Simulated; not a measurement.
The numbers below are computed, except where a source is named.
Task: Isoelectronic series with 80 electrons, each ion in its NIST ground configuration. Code: a radial shooting solver on a logarithmic mesh with Libxc functionals. Model: scalar-relativistic Kohn-Sham, PBE, spin-polarised, spherical densities, point nucleus. Total energies (hartree) and orbital eigenvalues (eV):

| ion | configuration | E (hartree) | 6s | 5d |
|---|---|---|---|---|
| Hg | [Hg] | -19622.7119 | -6.8169 | -9.8604 |
| Bi3+ | [Hg] | -21529.0624 | -39.9985 | -54.8157 |
| Rn6+ | [Hg] | -23548.8039 | -85.1768 | -115.4335 |
| Ac9+ | [Hg] | -25685.6750 | -140.6228 | -188.9923 |
| U12+ | [Hg] | -27944.2150 | -205.7754 | -274.4336 |
| Am15+ | [Hg] | -30329.7853 | -280.4577 | -371.2146 |
| Md21+ | [Hg] | -35508.4531 | -458.6182 | -597.6461 |

Estimate the row of Cf18+ ([Hg]).

Result: E (hartree) -32848.7024; 6s -364.6886; 5d -479.0184.

Timing: 8 timed runs behind this took 0.41 to 0.44 s of wall time each (median 0.42 s), on one thread (processor not recorded).
